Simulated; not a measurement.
`[CH3][AlH-]([CH3])[AsH3+]`, charge 0, multiplicity 1.

(1) Give a relaxed structure at PBE0-D4/def2-TZVP (the Gaussian-basis code of the program). (Best estimate.)

Answers

(1) The calculation gave: 
```xyz
14

C    -0.096    2.013    0.267
Al   -0.805    0.241   -0.227
C    -1.276   -1.050    1.186
As    1.466   -0.887   -1.080
H     0.630    1.966    1.084
H    -0.915    2.656    0.611
H     0.376    2.532   -0.573
H    -1.512    0.084   -1.660
H    -2.233   -0.769    1.640
H    -1.398   -2.069    0.807
H    -0.540   -1.078    1.996
H     1.428   -2.295   -1.622
H     2.669   -1.075   -0.186
H     2.207   -0.270   -2.241
```
Point group Cs.
This is one stationary point; other conformers may exist.

Wall time of a run on this molecule: PBE0-D4/def2-TZVP vibrational analysis, 2.3 min. It ran on 4 threads of Intel Xeon 6975P-C. Shared host; development build.
